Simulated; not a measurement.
Reactions of `C#C[SiH2][AlH2]`.

Computed with an electronic-structure code on PBE0-D4/def2-TZVP structures; ΔE is electronic, products minus reactants. CBS: MP2 limit from def2 TZ/QZ plus the TZ coupled-cluster correction, frozen cores. This one scheme is used for every species. Functionals use def2-TZVPP. One conformer a species, not always the lowest. Close contacts that the SMILES don't draw, and that count in the energies: S···Al 2.52 Å in `[AlH2][SiH2]CS[SiH3]`.

```json
{"reaction": "`C#C[SiH2][AlH2]` + `C[SiH3]` → `C#C[SiH2]C[SiH3]` + `[AlH3]`", "ωB97M-V (kJ/mol)": "-7", "CCSD(T)/CBS(def2) (kJ/mol)": "-2"}
{"reaction": "`C#C[SiH2][AlH2]` + `CC(O)O` → `C#COC(C)O` + `[AlH2][SiH3]`", "ωB97M-V (kJ/mol)": "119", "CCSD(T)/CBS(def2) (kJ/mol)": "130"}
{"reaction": "`C#C[SiH2][AlH2]` + `C[SiH3]` → `C[SiH2][SiH2][AlH2]` + `C#C`", "ωB97M-V (kJ/mol)": "28", "CCSD(T)/CBS(def2) (kJ/mol)": "25"}
{"reaction": "`C#C[SiH2][AlH2]` + CH₃NH₂ → `C#CNC` + `[AlH2][SiH3]`", "ωB97M-V (kJ/mol)": "74", "CCSD(T)/CBS(def2) (kJ/mol)": "84"}
{"reaction": "`C#C[SiH2][AlH2]` + `O[SiH2][AlH2]` → `[AlH2][O][SiH2][AlH2]` + `C#C[SiH3]`", "ωB97M-V (kJ/mol)": "-164", "CCSD(T)/CBS(def2) (kJ/mol)": "-161"}
{"reaction": "`C#C[SiH2][AlH2]` + H₂ → `[AlH2][SiH3]` + `C#C`", "ωB97M-V (kJ/mol)": "13", "CCSD(T)/CBS(def2) (kJ/mol)": "16"}
{"reaction": "`C#C[SiH2][AlH2]` + `NBO` → `OB[NH][AlH2]` + `C#C[SiH3]`", "ωB97M-V (kJ/mol)": "-89", "CCSD(T)/CBS(def2) (kJ/mol)": "-86"}
{"reaction": "`C#C[SiH2][AlH2]` + `NC[SiH2]N` → `NC[SiH2][NH][AlH2]` + `C#C[SiH3]`", "ωB97M-V (kJ/mol)": "-108", "CCSD(T)/CBS(def2) (kJ/mol)": "-105"}
{"reaction": "`C#C[SiH2][AlH2]` + `CS[SiH3]` → `[AlH2][SiH2]CS[SiH3]` + `C#C`", "ωB97M-V (kJ/mol)": "-1", "CCSD(T)/CBS(def2) (kJ/mol)": "1"}
{"reaction": "`C#C[SiH2][AlH2]` + `[CH2]1[NH][AlH]1` → `[AlH2][N]1[CH2][AlH]1` + `C#C[SiH3]`", "ωB97M-V (kJ/mol)": "-111", "CCSD(T)/CBS(def2) (kJ/mol)": "-107"}
```

Largest T1 diagnostic: 0.015, for `[CH2]1[NH][AlH]1`.

Wall times of runs on species here (2 to 14 atoms): PBE0-D4/def2-TZVPP single point (23 runs), 0.05 to 7.5 s each; B97M-V/def2-TZVPP single point (18 runs), 0.15 to 23 s each; wB97M-V/def2-TZVPP single point (23 runs), 0.15 to 26 s each; PBE0-D4/def2-TZVP relaxation (23 runs), 0.15 s to 3.1 min each; CCSD(T)/def2-TZVPP single point (23 runs), 0.1 s to 20 min each; PBE0-D4/def2-TZVP vibrational analysis (18 runs), 0.15 s to 6.3 min each. They ran on 2 to 4 threads of various Arm Neoverse processors (where recorded). Some hosts were shared, so the times are rough. The program was a development build.
